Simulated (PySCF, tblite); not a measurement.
Isomers of C4H8FSSi2 (doublet state). Calculated harmonic vibrations of the isolated species, GFN2-xTB (tblite), most abundant isotopes, no scaling. The method is semi-empirical: single wavenumbers can be off by several per cent or more. Modes of hydrogen on silicon can be 10 to 20 % off. One conformer each. Open shells enter through the occupations alone, without spin polarisation, and single modes of such species can be off by tens of per cent.

Electronic energies: B3LYP/pcH-1 single points on the GFN2-xTB geometries (PySCF, gas phase).

| SMILES | electronic energy, lowest = 0 (kcal/mol) |
| --- | --- |
| [H]/[C]=C1/C[C@@H](S[SiH3])[Si@H]1F | 27.0 |
| C=C1[CH][C@@H](S[SiH3])[Si@H]1F | 0.0 |
| C=C1C[C](S[SiH3])[Si@@H]1F | 2.7 |
| C=C1C[C@H](S[SiH3])[Si]1F | 7.0 |

Task: How do GFN2-xTB zero-point energies change the relative energies?

Result: 
```tsv
SMILES	ZPE (kcal/mol)	of it from modes above 1550 cm⁻¹	electronic (kcal/mol)	with ZPE, lowest = 0 (kcal/mol)	lowest mode (cm⁻¹)	rings
C=C1[CH][C@@H](S[SiH3])[Si@H]1F	62.0	30.9	0.0	0.0	40	1
C=C1C[C](S[SiH3])[Si@@H]1F	63.0	33.0	2.7	3.7	34	1
C=C1C[C@H](S[SiH3])[Si]1F	65.3	33.9	7.0	10.3	31	1
[H]/[C]=C1/C[C@@H](S[SiH3])[Si@H]1F	62.6	33.3	27.0	27.6	25	1
```

The zero-point energies span 3.3 kcal/mol, from `C=C1[CH][C@@H](S[SiH3])[Si@H]1F` to `C=C1C[C@H](S[SiH3])[Si]1F`. The order is unchanged.

Task: And how do the electronic energies of GFN2-xTB itself compare?

Result: `C=C1[CH][C@@H](S[SiH3])[Si@H]1F` 4.5; `C=C1C[C](S[SiH3])[Si@@H]1F` 0.0; `C=C1C[C@H](S[SiH3])[Si]1F` 2.3; `[H]/[C]=C1/C[C@@H](S[SiH3])[Si@H]1F` 22.2 kcal/mol, lowest = 0. Against the energies above, taken from the same isomer `C=C1[CH][C@@H](S[SiH3])[Si@H]1F`, the largest difference is 9.3 kcal/mol.

Task: What do entropy and thermal enthalpy add at 298.15 K and 1 bar (rigid rotor, harmonic oscillator, one conformer each)?

Result: 
```tsv
SMILES	point group	symmetry number	S (cal/(mol K))	H − H(0) (kcal/mol)	ZPE + H − H(0) − TS (kcal/mol)
C=C1[CH][C@@H](S[SiH3])[Si@H]1F	C1	1	108.0	7.81	37.6
C=C1C[C](S[SiH3])[Si@@H]1F	C1	1	108.8	7.80	38.3
C=C1C[C@H](S[SiH3])[Si]1F	C1	1	105.1	7.39	41.4
[H]/[C]=C1/C[C@@H](S[SiH3])[Si@H]1F	C1	1	108.1	7.78	38.1
```

S holds R ln(2S + 1) for the spin.

Wall-clock times with 16 atoms in the input: PySCF (4 runs), 2 to 3.8 min each. They ran on one thread of various Arm Neoverse processors. The hosts were shared, so the times are rough.
